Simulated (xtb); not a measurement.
C$_{4}$H$_{9}$OSn, charge +1, triplet, geometry from GFN2-xTB of the parent state (such geometries of metal compounds can be far from the true shape) (the spin is typed, not shown lowest); xtb with GFN1-xTB.

The xtb input:
```
$ xtb mol.xyz --gfn 1 --chrg 1 --uhf 2 --json

# file mol.xyz
15

Sn     0.57860348     0.99037821     0.99602755
O     -0.13951525    -0.23880407    -0.24016626
C     -0.69301889    -1.18621963    -1.19298609
C      0.35754660    -2.26620988    -1.41139384
C     -1.96370062    -1.75208190    -0.57416742
C     -0.98384300    -0.41492838    -2.47294697
H      0.00267037    -3.01018296    -2.11844506
H      0.57924891    -2.75285016    -0.46071701
H      1.26974182    -1.81057548    -1.79876224
H     -1.71926578    -2.24375716     0.36831025
H     -2.42869660    -2.47166480    -1.24150070
H     -2.66452557    -0.93918319    -0.37975242
H     -0.05851124     0.02257598    -2.84991934
H     -1.69426393     0.38487527    -2.25993678
H     -1.40235463    -1.07107684    -3.23035818
```

What the program printed (banner, timings and long lists left out):

```
   ID    Z sym.   atoms
    1   50 Sn     1
    2    8 O      2
    3    6 C      3-6
    4    1 H      7-15

           -------------------------------------------------
          |                Calculation Setup                |
           -------------------------------------------------

           -------------------------------------------------
          |                 G F N 1 - x T B                 |
           -------------------------------------------------

          ...................................................
          :                      SETUP                      :
          :.................................................:
          :  # basis functions                  48          :
          :  # atomic orbitals                  47          :
          :  # shells                           31          :
          :  # electrons                        34          :
          :  # halogen bonds                     0          :
          :  max. iterations                   250          :
          :  Hamiltonian                  GFN1-xTB          :
          :  restarted?                      false          :
          :  GBSA solvation                  false          :
          :  PC potential                    false          :
          :  electronic temp.          300.0000000     K    :
          :  accuracy                    1.0000000          :
          :  -> integral cutoff          0.2500000E+02      :
          :  -> integral neglect         0.1000000E-07      :
          :  -> SCF convergence          0.1000000E-05 Eh   :
          :  -> wf. convergence          0.2000000E-04 e    :
          :  Broyden damping             0.4000000          :
          :  net charge                          1          :
          :  unpaired electrons                  2          :
          ...................................................

 iter      E             dE          RMSdq      gap      omega  full diag
   1    -20.0088547 -0.200089E+02  0.706E+00    0.00       0.0  T
   2    -20.1222995 -0.113445E+00  0.442E+00    0.00       1.0  T
   3    -20.1196557  0.264381E-02  0.144E+00    0.00       1.0  T
   4    -20.1251803 -0.552462E-02  0.323E-01    0.00       1.0  T
   5    -20.1266649 -0.148457E-02  0.181E-01    0.00       1.0  T
   6    -20.1274320 -0.767133E-03  0.185E-02    0.00       1.4  T
   7    -20.1274383 -0.621494E-05  0.676E-03    0.00       3.8  T
[...]
         :: total energy             -19.933176845656 Eh    ::
[...]
     4C    -0.05813 -0.20315   1.042  3.017  0.000
     5C    -0.05813 -0.20315   1.042  3.017  0.000
     6C    -0.05813 -0.20315   1.042  3.017  0.000
     7H     0.07776  0.13125   0.922  0.000  0.000
     8H     0.09850  0.15351   0.902  0.000  0.000
     9H     0.09850  0.15351   0.902  0.000  0.000
    10H     0.09850  0.15351   0.902  0.000  0.000
    11H     0.07776  0.13125   0.922  0.000  0.000
    12H     0.09850  0.15351   0.902  0.000  0.000
    13H     0.09850  0.15351   0.902  0.000  0.000
    14H     0.09850  0.15351   0.902  0.000  0.000
    15H     0.07776  0.13125   0.922  0.000  0.000

Wiberg/Mayer (AO) data.
largest (>0.10) Wiberg bond orders for each atom

 ---------------------------------------------------------------------------
     #   Z sym  total        # sym  WBO       # sym  WBO       # sym  WBO
 ---------------------------------------------------------------------------
     1  50 Sn   0.890 --     2 O    0.850
     2   8 O    2.029 --     3 C    1.027     1 Sn   0.850
     3   6 C    3.694 --     2 O    1.027     5 C    0.874     6 C    0.874
                             4 C    0.874
     4   6 C    3.817 --     7 H    0.975     9 H    0.950     8 H    0.950
                             3 C    0.874
     5   6 C    3.817 --    11 H    0.975    10 H    0.950    12 H    0.950
                             3 C    0.874
     6   6 C    3.817 --    15 H    0.975    13 H    0.950    14 H    0.950
                             3 C    0.874
     7   1 H    0.991 --     4 C    0.975
     8   1 H    0.974 --     4 C    0.950
     9   1 H    0.974 --     4 C    0.950
    10   1 H    0.974 --     5 C    0.950
    11   1 H    0.991 --     5 C    0.975
    12   1 H    0.974 --     5 C    0.950
    13   1 H    0.974 --     6 C    0.950
    14   1 H    0.974 --     6 C    0.950
    15   1 H    0.991 --     6 C    0.975
 ---------------------------------------------------------------------------

Topologies differ in total number of bonds
Writing topology from bond orders to xtbtopo.mol

 dipole moment from electron density (au)
     X       Y       Z
  -0.8441  -1.4447  -1.4530  total (Debye):    5.633

           -------------------------------------------------
          | TOTAL ENERGY              -19.933176845656 Eh   |
          | GRADIENT NORM               0.166525285948 Eh/α |
          | HOMO-LUMO GAP               0.000000000235 eV   |
           -------------------------------------------------

normal termination of xtb
```
